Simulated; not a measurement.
Program: an electronic-structure code. Geometries: PBE0-D4/def2-TZVP. ΔE: electronic, gas phase. CCSD(T)/CBS adds triple-zeta CCSD(T) − MP2 to the extrapolated MP2 energy (def2 sets, frozen cores). This one scheme is used for every species. DFT in def2-TZVPP. B3LYP here is the variant with VWN-RPA as its local correlation; programs differ in this. Each species was taken in one conformer, which may not be the lowest.

`BCB(C)O` + NH₃ → `CB(N)O` + `BC`  (ligand exchange at a B–C bond)

`BCB(C)O`:

Cartesian coordinates in Å:
```
B 1.339 -0.853 -1.014
C 1.103 0.259 0.023
B -0.484 0.452 0.048
C -1.376 -0.164 1.175
O -1.100 1.163 -0.935
H 1.354 -2.008 -0.694
H 1.436 -0.590 -2.181
H 1.543 1.214 -0.284
H 1.427 -0.012 1.030
H -2.444 -0.053 0.982
H -1.150 0.317 2.134
H -1.149 -1.226 1.318
H -0.497 1.501 -1.602
```

NH₃:

Z-matrix (Å, degrees):
```
N
H 1 1.013
H 1 1.013 2 107.1
H 1 1.013 2 107.1 3 -114.5
```

`CB(N)O`:

Cartesian coordinates in Å:
```
C -1.003 -0.554 -0.367
B 0.222 0.227 0.249
N 1.481 0.248 -0.370
O 0.110 0.930 1.431
H -1.839 0.124 -0.567
H -0.766 -1.064 -1.303
H -1.376 -1.310 0.332
H 2.263 0.746 0.020
H 1.676 -0.227 -1.231
H -0.768 0.881 1.808
```

`BC`:

Cartesian coordinates in Å:
```
B -0.643 0.089 -0.593
C 0.443 -0.117 0.492
H -0.679 -0.608 -1.568
H -1.430 0.990 -0.514
H 0.843 -1.129 0.563
H 1.279 0.512 0.137
H 0.187 0.263 1.483
```

```tsv
level	ΔE (kcal/mol)
LDA (SPW92)	-21.7
r2SCAN0-D4	-22.1
B3LYP	-23.6
CCSD/def2-TZVPP	-21.9
```

(1) What does CCSD(T)/CBS give? (Estimate.)

(2) What do rigid-rotor, harmonic-oscillator terms from PBE0-D4/def2-TZVP frequencies (298.15 K, 1 bar) make of the CCSD(T)/CBS value? (Best estimate.)

Largest T1 diagnostic among the species: 0.012.

## Answers

(1) Computed: -21.1 kcal/mol. The listed levels differ from it by -0.6, -1.0, -2.5, -0.8 kcal/mol.

(2) The program gave: ΔZPE = +0.3 kcal/mol, ΔH = -21.3 kcal/mol, ΔS = 6 J/(mol·K), ΔG = -21.7 kcal/mol. Modes under 50 cm⁻¹ make the entropy rough.

In def2-TZVPP, CCSD(T) changes the Hartree–Fock value by +4.7 kcal/mol (the triples alone add +0.8 kcal/mol) and MP2 changes it by +4.7 kcal/mol. From BLYP to BHLYP (50 % exact exchange), in def2-TZVPP and without D4, ΔE moves by −1.6 kcal/mol.

CCSD(T)/CBS has its own doubt, a few kJ/mol and more with outer-core shells, so smaller differences from it don't rank the levels.

Wall times of runs on species here (4 to 13 atoms): PBE0-D4/def2-TZVPP single point (4 runs), 0.46 to 2.8 s each on 2 to 4 threads; r2SCAN0-D4/def2-TZVPP single point (4 runs), 0.86 to 4.7 s each on 2 to 4 threads; CCSD(T)/def2-TZVPP single point (4 runs), 1.6 s to 3 min each on 2 to 4 threads, plus one NVIDIA H100 GPU for one of the runs; PBE0-D4/def2-TZVP relaxation (4 runs), 2.4 s to 1.8 min each on 2 to 4 threads; PBE0-D4/def2-TZVP vibrational analysis (4 runs), 7.5 s to 2.8 min each on 2 to 4 threads. They ran on AMD EPYC 7R13 or Arm Neoverse V1 (where recorded). Some hosts and some GPUs were shared, and the program was a development build.
